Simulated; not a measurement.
All-electron atom: Ag I in [Kr] 4d10 5s1.

Calculated with a radial shooting solver on a logarithmic mesh with Libxc functionals: scalar-relativistic Kohn-Sham, exchange-only B88, spin-polarised, spherical densities, point nucleus; open shells are filled with parallel spins first (spin-orbit coupling, left out, can overturn this in heavy ions).

Energy parts (hartree):
| part | energy |
|---|---|
| total | -5314.25622 |
| kinetic | 5523.30898 |
| electron-nucleus | -12849.22003 |
| Hartree | 2158.91512 |
| exchange | -147.26028 |

Orbitals (lengths in bohr, moments of r in powers of bohr):
[
 {"orbital": "1s up", "occ.": "1", "eigenvalue (hartree)": "-931.0019", "<1/r>": "49.44"},
 {"orbital": "1s down", "occ.": "1", "eigenvalue (hartree)": "-931.0013", "<1/r>": "49.44"},
 {"orbital": "2s up", "occ.": "1", "eigenvalue (hartree)": "-137.0461", "<1/r>": "11.23"},
 {"orbital": "2s down", "occ.": "1", "eigenvalue (hartree)": "-137.0466", "<1/r>": "11.23"},
 {"orbital": "2p up", "occ.": "3", "eigenvalue (hartree)": "-122.9342", "<1/r>": "10.85"},
 {"orbital": "2p down", "occ.": "3", "eigenvalue (hartree)": "-122.9345", "<1/r>": "10.85"},
 {"orbital": "3s up", "occ.": "1", "eigenvalue (hartree)": "-25.08465", "<1/r>": "3.943"},
 {"orbital": "3s down", "occ.": "1", "eigenvalue (hartree)": "-25.08444", "<1/r>": "3.943"},
 {"orbital": "3p up", "occ.": "3", "eigenvalue (hartree)": "-20.45059", "<1/r>": "3.757"},
 {"orbital": "3p down", "occ.": "3", "eigenvalue (hartree)": "-20.45042", "<1/r>": "3.757"},
 {"orbital": "3d up", "occ.": "5", "eigenvalue (hartree)": "-13.13934", "<1/r>": "3.530"},
 {"orbital": "3d down", "occ.": "5", "eigenvalue (hartree)": "-13.13949", "<1/r>": "3.530"},
 {"orbital": "4s up", "occ.": "1", "eigenvalue (hartree)": "-3.45526", "<1/r>": "1.514"},
 {"orbital": "4s down", "occ.": "1", "eigenvalue (hartree)": "-3.45682", "<1/r>": "1.515"},
 {"orbital": "4p up", "occ.": "3", "eigenvalue (hartree)": "-2.11439", "<1/r>": "1.358"},
 {"orbital": "4p down", "occ.": "3", "eigenvalue (hartree)": "-2.11523", "<1/r>": "1.359"},
 {"orbital": "4d up", "occ.": "5", "eigenvalue (hartree)": "-0.24162", "<1/r>": "0.9579"},
 {"orbital": "4d down", "occ.": "5", "eigenvalue (hartree)": "-0.23330", "<1/r>": "0.9736"},
 {"orbital": "5s up", "occ.": "1", "eigenvalue (hartree)": "-0.15708", "<1/r>": "0.3986"},
 {"orbital": "5s down", "occ.": "0", "eigenvalue (hartree)": "-0.11645", "<1/r>": "0.3996"}
]

The highest occupied level is 5s up at -4.274 eV. Spin moment in Bohr magnetons: 1. The density falls to 0.001 e/bohr^3 at r = 4.30 bohr.

The run behind this took 0.2 s on one thread (processor not recorded).
